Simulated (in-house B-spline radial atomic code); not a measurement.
# Removing one electron from Rf⁹²⁺

Closed shell [Ne] 3s2. Computed with an all-electron radial atomic-structure program (B-spline basis): Koopmans values of Dirac-Hartree-Fock plus a diagonal self-energy, in second order or with its direct term screened (direct RPA, with the hole-particle interaction, or full time-dependent Hartree-Fock), linearised in energy; no-pair Dirac-Coulomb Hamiltonian, finite nucleus. Shifts add to the Koopmans value (the ΔSCF shift is orbital relaxation alone); the final value takes TDHF screening with Breit and QED.

Command:
```bash
python run_mb.py task.json out
```
Settings (nuclear radius in fm, box in bohr, cutoff in hartree):
```
basis_form          2
Z                   104
core_configuration  [Ne] 3s2
rms_radius          5.95324
mass_number         267
speed_of_light      137.036
box_radius          1.669
lmax                7
intervals           54
virtual_cutoff      43264.0
```

Cost of the run: 3.2 s on 1 thread of Arm Neoverse V1 (shared host).

Energies in eV:

```tsv
subshell	Koopmans	ΔSCF shift	second order	direct RPA	hole-particle	TDHF	Breit + QED	final
3s1/2	16494.87	-0.348	?	?	?	?	?	?
```

Question: What does the self-energy do to 3s1/2?

Answer: It shifts the removal energy by 3.981 eV in second order, 3.466 with direct RPA, 3.871 with the hole-particle term and 3.904 with TDHF screening (quasi-particle weight 0.997); Breit and QED add -43.869 eV. The final value is 16454.90 eV, against 16400 ± 400 eV (NIST, tabulated theory).
